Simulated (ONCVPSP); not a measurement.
# What the settings do to the ONCV potential of Ra (Z = 88)

Base potential:

| Quantity | Value |
| --- | --- |
| Element | radium |
| Generator | ONCVPSP 4.0.1 |
| Type | optimised norm-conserving Vanderbilt (ONCV) |
| Functional | LDA (Perdew-Zunger) |
| Relativity | scalar-relativistic |
| Frozen core | [Xe] 4f14 5d10 |
| Valence charge | 10 |
| Reference configuration | 6s2 6p6 7s1.5 7p0.5 |
| Partial waves | 6s+7s: rc 2.60 bohr, ncon 4, nbas 7, qcut 3.9 1/bohr, 2 projectors; 6p+7p: rc 3.15 bohr, ncon 4, nbas 9, qcut 3.7 1/bohr, 2 projectors; d scattering state at 0.08 Ha: rc 3.40 bohr, ncon 5, nbas 9, qcut 2.6 1/bohr, 1 projector; f scattering state at 0.08 Ha: rc 2.75 bohr, ncon 4, nbas 7, qcut 3.7 1/bohr, 2 projectors, debl 2.5 Ha |
| Local potential | polynomial inside 2.35 bohr (lpopt 5, dvloc0 0 Ha) |
| Core correction | Teter function, fcfact 4.75, rcfact 1.55 |

In the d channel the program set the typed energies aside and used 0.050 Ha.

All-electron outer shells of the reference configuration (LDA (Perdew-Zunger), scalar-relativistic, ld1.x):

```tsv
shell	level (eV)	outermost node (bohr)	outermost maximum (bohr)
5d	-69.97	0.46	0.88
6s	-35.90	0.86	1.51
6p	-17.39	0.98	1.84
7s	-3.83	1.99	4.00
7p	-1.39	2.55	5.67
```

Cutoffs, loose and tight: the cutoffs (Ha) at which the residual kinetic energy of the hardest occupied pseudo-wave falls to 1 and 0.1 mHa per electron. They do not see the model core or the augmentation charge, which bear on the density cutoff. Test errors are all-electron minus pseudo excitation energies from the reference, over the configurations 6s2 6p6 7s2 7p0; 6s2 6p6 7s1 7p0; 6s2 6p6 7s0 7p0; 6s2 6p6 7s1.5 7p0. A dash means not determined; rows that change the core or the reference have their own tests.

For the base: The cutoffs count occupied waves only; projector 2 of the f channel, the hardest unoccupied one, needs 35 Ha at the loose tolerance.

| change | outcome | cutoff, loose | cutoff, tight | bound ghosts | GHOST(+) flags above zero | largest test error (meV) |
| --- | --- | --- | --- | --- | --- | --- |
| base | generated, projector energies reset by the program | 6.3 Ha | 8.0 Ha | none | s | -6.4 |
| d: nproj 3 | generated, projector energies reset by the program | 6.3 Ha | 8.0 Ha | none | s | -6.4 |
| core correction Teter function, fcfact 5.4, rcfact 1.55 | generated, projector energies reset by the program | 6.3 Ha | 8.0 Ha | none | s | -6.8 |
| p: rc 3.3 | generated, projector energies reset by the program | 6.3 Ha | 8.0 Ha | none | s | -6.3 |
| f: ncon 5, nbas 8 | generated, projector energies reset by the program | 6.3 Ha | 8.0 Ha | none | s | -6.4 |

(1) What comes out with this change to the base: functional Wu-Cohen?

(2) What comes out with this change to the base: reference 6s2 6p6 7s2; wave 6p+7p: rc 3.15 bohr, ncon 4, nbas 9, qcut 3.7 1/bohr, 2 projectors becomes 6p: rc 3.15 bohr, ncon 4, nbas 9, qcut 3.7 1/bohr, 2 projectors, debl 3.1 Ha?

(3) What comes out with this change to the base: core correction Teter function, fcfact 4.75, rcfact 2.08?

## Answers

(1) outcome: generated, projector energies reset by the program; cutoff, loose: 6.3 Ha; cutoff, tight: 8.0 Ha; bound ghosts: none; GHOST(+) flags above zero: s; largest test error (meV): -11.

(2) outcome: generated, projector energies reset by the program; cutoff, loose: 6.3 Ha; cutoff, tight: 8.0 Ha; bound ghosts: none; GHOST(+) flags above zero: s; largest test error (meV): +20.

(3) outcome: generated, projector energies reset by the program; cutoff, loose: 6.3 Ha; cutoff, tight: 8.0 Ha; bound ghosts: none; GHOST(+) flags above zero: s; largest test error (meV): -113.

Run times: 8 timed runs behind this needed 6.5 to 8.8 s of wall time each (median 6.6 s), on one thread (processor not recorded).
